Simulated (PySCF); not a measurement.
# Magnetisability: `CC(C)=[O]->[Fe](<-[C-]#[O+])(<-[C-]#[O+])(<-[C-]#[O+])<-[C-]#[O+]`, C$_{7}$H$_{6}$FeO$_{5}$

Geometry:
| atom | x (Å) | y (Å) | z (Å) |
| --- | --- | --- | --- |
| Fe1 | 0.021 | -0.797 | -1.490 |
| O2 | -0.402 | -0.411 | 0.603 |
| C3 | -0.209 | 0.421 | 1.473 |
| C4 | -0.754 | 0.231 | 2.858 |
| C5 | 0.570 | 1.678 | 1.225 |
| H6 | 0.070 | 0.043 | 3.544 |
| H7 | -1.264 | 1.133 | 3.191 |
| H8 | -1.436 | -0.614 | 2.885 |
| H9 | -0.115 | 2.449 | 0.872 |
| H10 | 1.306 | 1.505 | 0.439 |
| H11 | 1.055 | 2.038 | 2.127 |
| C12 | -1.502 | -0.918 | -2.385 |
| O13 | -2.416 | -1.029 | -3.072 |
| C14 | 1.760 | -0.952 | -1.777 |
| O15 | 2.860 | -1.064 | -2.092 |
| C16 | 0.190 | 0.787 | -2.245 |
| O17 | 0.328 | 1.754 | -2.852 |
| C18 | -0.022 | -2.562 | -1.556 |
| O19 | -0.039 | -3.693 | -1.749 |

Method used: PySCF 2.14.0, GIAO KT3/def2-SVP (def2-TZVP on Fe) magnetisability, rotational g tensor and spin-rotation constants, non-relativistic, gas phase. Geometry: GFN2-xTB.

(1) What are the magnetisability and the molar susceptibility?

(2) Split it along the inertial axes a, b, c into diamagnetic and paramagnetic parts about the centre of mass, with the quadrupole moment.

(3) And the rotational g tensor?

## Answers

(1) Isotropic -1369 × 10⁻³⁰ J/T², or -82.4 × 10⁻⁶ cm³/mol; principal values -1506, -1398, -1203 × 10⁻³⁰ J/T², anisotropy 266 × 10⁻³⁰ J/T² (root of half the summed squared differences of the principal values). The susceptibility is in cgs units.

(2) 
```
axis  χ (10⁻⁶ cm³/mol)  diamagnetic (10⁻⁶ cm³/mol)  paramagnetic (10⁻⁶ cm³/mol)  summed x² of all electrons (Å²)  quadrupole Θ (D Å)
   a             -83.9                     -1577.1                       1493.1                            416.5              +19.00
   b             -79.1                     -2482.9                       2403.8                            203.0               -9.05
   c             -84.3                     -2628.5                       2544.2                            168.7               -9.95
```
Anisotropies 2χaa − χbb − χcc = -4.5 and 2χbb − χaa − χcc = +10.0 × 10⁻⁶ cm³/mol. Θ is traceless in Buckingham's convention.

(3) 
| axis | rotational constant (GHz) | g | nuclear part | electronic part |
| --- | --- | --- | --- | --- |
| a | 0.7719 | -0.0240 | 0.5175 | -0.5415 |
| b | 0.4945 | -0.0127 | 0.5457 | -0.5584 |
| c | 0.4682 | -0.0107 | 0.5489 | -0.5596 |

Asymmetric top; isotopes 12C, 56Fe, 1H, 16O; no vibrational averaging.

The PySCF run behind this (19 atoms in its input) took 15 min of wall time on one thread of Intel Xeon at 2.5 GHz, with a peak memory of 1.5 GiB. The host was shared, so the time is rough.
